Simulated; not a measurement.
Reactions of CH5FGa2, SMILES `[F][GaH][CH2][GaH2]`.

Calculated with an electronic-structure code (gas phase, PBE0-D4/def2-TZVP geometries, no zero-point term in ΔE). CBS: MP2 limit from def2 TZ/QZ plus the TZ coupled-cluster correction, frozen cores. This one scheme is used for every species. For Ga, Se outer-core shells are correlated without core-valence functions, which leaves a few kJ/mol of doubt a bond. Scalar relativity is left out up to krypton. Each species was taken in one conformer, which may not be the lowest. Close contacts that the SMILES don't draw, and that count in the energies: Ga···F 2.19 Å in `[F][GaH][CH2][GaH2]`; Ga···F 2.19 Å in `FC[O][GaH][F]`.

Order these by ΔE at CCSD(T)/CBS, lowest first. (Estimate.)
A. `[F][GaH][CH2][GaH2]` + H₂Se → `[F][GaH][SeH]` + `[CH3][GaH2]`
B. `[F][GaH][CH2][GaH2]` + `BN` → `B[NH][GaH][F]` + `[CH3][GaH2]`
C. `[F][GaH][CH2][GaH2]` + H–F → `F[CH2][GaH][F]` + `[GaH3]`
D. `[F][GaH][CH2][GaH2]` + `CBF` → `FB[CH2][GaH][F]` + `[CH3][GaH2]`
E. `[F][GaH][CH2][GaH2]` + `C#CS` → `C#C[S][GaH][F]` + `[CH3][GaH2]`
F. `[F][GaH][CH2][GaH2]` + `SBCl` → `[F][GaH][B](S)Cl` + `[CH3][GaH2]`
G. `[F][GaH][CH2][GaH2]` + NH₃ → `N[CH2][GaH2]` + `[F][GaH2]`
H. `[F][GaH][CH2][GaH2]` + `OCF` → `FC[O][GaH][F]` + `[CH3][GaH2]`

A (-0.72 eV), E (-0.53 eV), H (-0.30 eV), B (-0.04 eV), D (+0.23 eV), F (+0.39 eV), G (+1.46 eV), C (+1.67 eV).

Largest T1 diagnostic: 0.015, for `[F][GaH][B](S)Cl`.

Wall-clock times of runs on species here (2 to 9 atoms): PBE0-D4/def2-TZVP relaxation (20 runs), 0.76 to 65 s each; PBE0-D4/def2-TZVP vibrational analysis (20 runs), 1.2 s to 2.3 min each. They ran on 2 to 4 threads of various AMD EPYC, Arm Neoverse and Intel Xeon processors (where recorded). Some hosts were shared with other jobs. The program was a development build.
